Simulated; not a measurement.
Values are calculated unless marked as measured or tabulated.
All-electron atom: Ac II in [Rn] 7s2. Level of theory: scalar-relativistic Kohn-Sham, LDA (Slater exchange, Perdew-Wang correlation), spin-polarised, spherical densities, finite nucleus; Fermi nuclear charge, rms radius 5.6697 fm (a radial shooting solver on a logarithmic mesh with Libxc functionals).

Normalised radial functions P(r) = r R(r), r in bohr:

r,5d,6s
0.001061,0.0000,0.0601
0.001462,0.0001,0.0733
0.002013,0.0001,0.0879
0.00275,0.0003,0.1022
0.003787,0.0007,0.1147
0.005215,0.0016,0.1213
0.007124,0.0037,0.1163
0.009811,0.0085,0.0924
0.01351,0.0188,0.0425
0.01846,0.0398,-0.0317
0.02542,0.0814,-0.1196
0.03473,0.1527,-0.1790
0.04782,0.2630,-0.1545
0.06586,0.3888,-0.0077
0.08997,0.4512,0.1889
0.1239,0.3244,0.2471
0.1706,-0.0654,0.0048
0.2331,-0.5178,-0.3189
0.321,-0.6089,-0.2494
0.4421,-0.0553,0.2716
0.6039,0.7583,0.5241
0.8317,1.1816,0.0106
1.145,0.9462,-0.7473
1.565,0.4659,-0.9438
2.155,0.1336,-0.5886
2.968,0.0204,-0.1994
4.054,0.0015,-0.0364
5.583,0.0000,-0.0028
7.689,0.0000,-0.0001
10.5,0.0000,0.0000

5d: eigenvalue -87.397 eV, 2 radial nodes at r = 0.163, 0.452 bohr, <r> = 0.961 bohr, 90 % of the charge inside 1.40 bohr. 6s: eigenvalue -47.882 eV, 5 radial nodes at r = 0.0163, 0.0667, 0.171, 0.379, 0.835 bohr, <r> = 1.59 bohr, 90 % of the charge inside 2.26 bohr.

Time and hardware: the calculation behind this took 0.29 s on one thread of Arm Neoverse V2. The host was shared with other jobs.
